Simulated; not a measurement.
A set of 12 reactions (group exchange), with CCSD(T)/CBS values in kJ/mol:

```csv
reaction,ΔE
`CC[Se]C=N` + `BC` → `BCC=N` + `CC[SeH]`,8.3
`[BH2][GeH2][Cl]` + `CO[SiH2][AlH2]` → `BCO[SiH2][AlH2]` + `[Cl][GeH3]`,-1.0
`OCB[SiH3]` + `O=CBF` → `O=CB(F)[SiH3]` + `BCO`,3.7
`[BH2][GeH2][Cl]` + `COC(C)(C)C` → `C[O][GeH2][Cl]` + `BC(C)(C)C`,-79.7
`N[Si@H](F)[Si@@H](N)F` + `BC=C` → `B/C=C\[SiH](N)F` + `N[SiH2]F`,-16.4
`C=N[SiH2]O[SiH3]` + `CC[SiH2]O` → `O[SiH2][SiH2]O[SiH3]` + `C=NCC`,111.0
`CC[C](=O)[ZnH]` + CH₄ → `CCC(C)=O` + `[ZnH2]`,-2.4
`CCCI` + `OBO` → `OB(O)CI` + `CC`,-28.5
`C[SiH](O)Br` + `C=C(O)CO` → `C[Si](O)(O)Br` + `C=CCO`,-167.2
`N=CBO` + `CS[SiH2]O` → `CS[SiH2]BO` + `N=CO`,149.7
`B[NH][AlH2]` + `FC[SiH2][SiH3]` → `BC(F)[SiH2][SiH3]` + `[NH2][AlH2]`,110.1
`[SiH3][AlH][CH2]CCl` + `COC` → `CO[CH2][AlH][SiH3]` + `CCCl`,14.8
```

Calculated with an electronic-structure code (gas phase, PBE0-D4/def2-TZVP geometries, no zero-point term in ΔE). CCSD(T)/CBS adds triple-zeta CCSD(T) − MP2 to the extrapolated MP2 energy (def2 sets, frozen cores). This one scheme is used for every species. DFT in def2-TZVPP. Elements past krypton have def2 core potentials. For Br, Ge, I, Se outer-core shells are correlated without core-valence functions, which leaves a few kJ/mol of doubt a bond. Scalar relativity is left out up to krypton. Each species was taken in one conformer, which may not be the lowest. Close contacts that the SMILES don't draw, and that count in the energies: O···B 1.68 Å in `BCO`.

(1) Give the mean, mean absolute and largest difference (level minus CCSD(T)/CBS, kJ/mol) for: PBE-D4, B2PLYP, PBE, r2SCAN, PBE0, MP2/def2-TZVPP, SCS-MP2/def2-TZVPP, CCSD/def2-TZVPP, CCSD(T)/def2-TZVPP, HF/def2-QZVPP, MP2/def2-QZVPP, SCS-MP2/def2-QZVPP, MP2/CBS(def2), CCSD/CBS(def2). (Estimate.)

The largest T1 diagnostic in the set is 0.016, for `CC[C](=O)[ZnH]` (customary mark 0.02).

CCSD(T)/CBS is a level of theory with its own doubt, and the functionals carry their triple-zeta basis error, so these figures describe this set and don't rank the functionals.

## Answers

(1) The calculation gave: 
| level | mean | mean absolute | largest |
| --- | --- | --- | --- |
| PBE-D4 | -2.5 | 12.2 | -33.1 |
| B2PLYP | 0.3 | 2.8 | -5.3 |
| PBE | -2.0 | 11.6 | -32.4 |
| r2SCAN | -2.0 | 6.1 | -17.5 |
| PBE0 | -2.0 | 7.1 | -23.9 |
| MP2/def2-TZVPP | -0.5 | 4.6 | -12.8 |
| SCS-MP2/def2-TZVPP | 0.0 | 3.8 | -10.4 |
| CCSD/def2-TZVPP | -0.4 | 2.3 | -6.5 |
| CCSD(T)/def2-TZVPP | -0.8 | 1.9 | -3.6 |
| HF/def2-QZVPP | 1.6 | 11.0 | 31.4 |
| MP2/def2-QZVPP | -0.1 | 4.7 | -12.8 |
| SCS-MP2/def2-QZVPP | 0.4 | 4.0 | -10.8 |
| MP2/CBS(def2) | 0.2 | 4.6 | -11.7 |
| CCSD/CBS(def2) | 0.3 | 2.3 | 5.9 |

Wall-clock times of runs on species here (3 to 18 atoms): PBE-D4/def2-TZVPP single point (47 runs), 0.3 to 5 s each on 2 to 4 threads, plus one NVIDIA H100 GPU for 3 of the runs; MP2/def2-QZVPP single point (39 runs), 6 to 46 s each on 2 to 4 threads, plus one NVIDIA H100 GPU for 3 of the runs; CCSD(T)/def2-QZVPP single point (6 runs), 4.8 s to 9.2 min each on 2 threads, plus one NVIDIA H100 GPU for 2 of the runs; CCSD(T)/def2-TZVPP single point (45 runs), 0.55 s to 18 min each on 2 to 4 threads, plus one NVIDIA H100 GPU for 3 of the runs. They ran on various AMD EPYC, Arm Neoverse and Intel Xeon processors (where recorded). Some hosts and some GPUs were shared with other jobs. The program was a development build.
